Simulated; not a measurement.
Fm57+, 43 electrons, occupied as [Kr] 4d7.

Method: scalar-relativistic Kohn-Sham, PBEsol, spin-polarised, spherical densities, finite nucleus; open shells are filled with parallel spins first (spin-orbit coupling, left out, can overturn this in heavy ions); Fermi nuclear charge, rms radius 5.89 fm (estimated from 0.836 A^(1/3) + 0.57 fm); computed with a radial shooting solver on a logarithmic mesh with Libxc functionals.

Energy parts (eV):
| part | energy |
|---|---|
| total | -876393.85 |
| kinetic | 1084931.10 |
| electron-nucleus | -2118434.31 |
| Hartree | 168334.42 |
| exchange-correlation | -11225.06 |

Orbitals (lengths in bohr, moments of r in powers of bohr; r(90%) holds 90 % of the orbital's charge):
orbital  occ.  eigenvalue (eV)  <1/r>  r(90%)
1s up       1        -145622.7  143.7  0.0225
1s down     1        -145622.6  143.7  0.0225
2s up       1        -30645.72  33.94  0.0790
2s down     1        -30640.91  33.95  0.0790
2p up       3        -25248.87  26.92  0.0789
2p down     3        -25244.56  26.92  0.0789
3s up       1        -10166.24  12.52   0.190
3s down     1        -10163.47  12.52   0.190
3p up       3        -8684.636  10.58   0.201
3p down     3        -8681.615  10.59   0.201
3d up       5        -7586.921  9.705   0.189
3d down     5        -7582.621  9.705   0.189
4s up       1        -4622.549  5.913   0.371
4s down     1        -4611.671  5.913   0.371
4p up       3        -4089.757  5.189   0.398
4p down     3        -4079.110  5.186   0.398
4d up       5        -3655.086  4.792   0.404
4d down     2        -3644.335  4.790   0.404

The highest occupied level is 4d down at -3644.3 eV. The electron density at the nucleus is 1.365e+07 e/bohr^3 (large components only). For comparison, the ionisation energy in NIST's Atomic Spectra Database is 3647 eV (theoretical). In exact Kohn-Sham theory the highest level is minus the ionisation energy, but local and semilocal functionals leave it too shallow, through self-interaction and a potential that decays too fast; potentials with the right tail come closer. The density falls to 0.001 e/bohr^3 at r = 0.79 bohr. Spin moment in Bohr magnetons: 3.

Cost: the run behind this took 0.19 s of wall time on one thread (processor not recorded).
